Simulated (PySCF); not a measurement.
# Polarisability and C₆ of Am⁵⁴⁺ (americium, charge +54)

[Kr] 4d5, high-spin 6S determinant. Computed with PySCF 2.14 in an uncontracted even-tempered set (18 s from 7.4 bohr⁻², ratio 2.5; 14 p from 9.7 bohr⁻², ratio 2.5; 8 d from 9.7 bohr⁻², ratio 2.5; 4 f from 43 bohr⁻², ratio 2.7; 3 g from 65 bohr⁻², ratio 2.7), with scalar relativity by spin-free X2C-1e. Coupled (time-dependent) response in atomic units; α is the mean over directions.

```
method  mean α (bohr³)  C₆ (like pair)      S(−4)
   UHF         0.01026        0.001836  3.173e-05
```

S(−4) is the Cauchy moment in α(ω) = α(0) + S(−4) ω² + …

α(iu) at UHF:

| u (hartree) | α(iu) (bohr³) |
| --- | --- |
| 0 | 0.01026 |
| 2.00 | 0.01013 |
| 4.00 | 0.009780 |
| 8.00 | 0.008647 |
| 12.0 | 0.007368 |
| 16.0 | 0.006231 |
| 20.0 | 0.005309 |
| 30.0 | 0.003767 |
| 40.0 | 0.002879 |
| 60.0 | 0.001935 |
| 100 | 0.001146 |

A single London oscillator, α(iu) = α/(1 + u²/ω²), gives C₆ = (3/4) ω α². Matching the computed C₆ needs ω = 4 × 0.001836 / (3 × 0.01026²) = 23.3 hartree.

For an ion, C₆ is the dispersion term alone; charge-induced terms of lower order in 1/R come first.

Spin-orbit coupling, which splits the p, d and f shells strongly at this Z, is absent. Spin-orbit coupling is strong in this species (close to jj coupling), so the high-spin LS determinant is a model state, not a physical level.
